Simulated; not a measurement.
Cs3+, 52 electrons, occupied as [Kr] 4d10 5s2 5p4 (the NIST ground configuration).

Calculated with a radial shooting solver on a logarithmic mesh with Libxc functionals: Dirac Kohn-Sham, LDA (Slater exchange, Perdew-Wang correlation), spin-unpolarised, spherical densities, point nucleus; open shells fill j = l - 1/2 first.

Energy parts (Ry):
total: -15563.8737
kinetic: 16571.5550
electron-nucleus: -37747.9401
Hartree: 5983.6565
exchange-correlation: -371.1452

Orbitals (lengths in bohr, moments of r in powers of bohr; r(max) is where P^2 peaks; r(90%) holds 90 % of the orbital's charge):
1s1/2: occ. 2; eigenvalue (Ry) -2628.576; r(max) 0.01680; r(90%) 0.0470; <1/r> 59.35; small-component weight 4.11e-02
2s1/2: occ. 2; eigenvalue (Ry) -414.1025; r(max) 0.09511; r(90%) 0.173; <1/r> 13.91; small-component weight 8.85e-03
2p1/2: occ. 2; eigenvalue (Ry) -389.8879; r(max) 0.07271; r(90%) 0.154; <1/r> 13.90; small-component weight 8.89e-03
2p3/2: occ. 4; eigenvalue (Ry) -364.0297; r(max) 0.07769; r(90%) 0.162; <1/r> 12.73; small-component weight 8.41e-03
3s1/2: occ. 2; eigenvalue (Ry) -87.79412; r(max) 0.2730; r(90%) 0.440; <1/r> 4.982; small-component weight 2.65e-03
3p1/2: occ. 2; eigenvalue (Ry) -77.66070; r(max) 0.2594; r(90%) 0.435; <1/r> 4.897; small-component weight 2.60e-03
3p3/2: occ. 4; eigenvalue (Ry) -72.70725; r(max) 0.2704; r(90%) 0.451; <1/r> 4.607; small-component weight 2.47e-03
3d3/2: occ. 4; eigenvalue (Ry) -54.83551; r(max) 0.2184; r(90%) 0.426; <1/r> 4.468; small-component weight 2.35e-03
3d5/2: occ. 6; eigenvalue (Ry) -53.78263; r(max) 0.2215; r(90%) 0.431; <1/r> 4.394; small-component weight 2.31e-03
4s1/2: occ. 2; eigenvalue (Ry) -18.30694; r(max) 0.6426; r(90%) 1.00; <1/r> 2.039; small-component weight 7.93e-04
4p1/2: occ. 2; eigenvalue (Ry) -14.66731; r(max) 0.6561; r(90%) 1.05; <1/r> 1.933; small-component weight 7.30e-04
4p3/2: occ. 4; eigenvalue (Ry) -13.64633; r(max) 0.6806; r(90%) 1.09; <1/r> 1.837; small-component weight 6.86e-04
4d3/2: occ. 4; eigenvalue (Ry) -7.71558; r(max) 0.7156; r(90%) 1.25; <1/r> 1.604; small-component weight 5.45e-04
4d5/2: occ. 6; eigenvalue (Ry) -7.54578; r(max) 0.7239; r(90%) 1.27; <1/r> 1.580; small-component weight 5.34e-04
5s1/2: occ. 2; eigenvalue (Ry) -3.97875; r(max) 1.514; r(90%) 2.39; <1/r> 0.7924; small-component weight 1.71e-04
5p1/2: occ. 2; eigenvalue (Ry) -3.01748; r(max) 1.667; r(90%) 2.70; <1/r> 0.7013; small-component weight 1.38e-04
5p3/2: occ. 2; eigenvalue (Ry) -2.86831; r(max) 1.732; r(90%) 2.80; <1/r> 0.6716; small-component weight 1.29e-04

The highest occupied level is 5p3/2 at -39.025 eV. Summed over all electrons, <r^2> = 37.27 bohr^2, which gives a Langevin (diamagnetic) susceptibility term of -29.5 x 10^-6 cm^3/mol.

Cost: the calculation behind this took 0.14 s on one thread (processor not recorded).
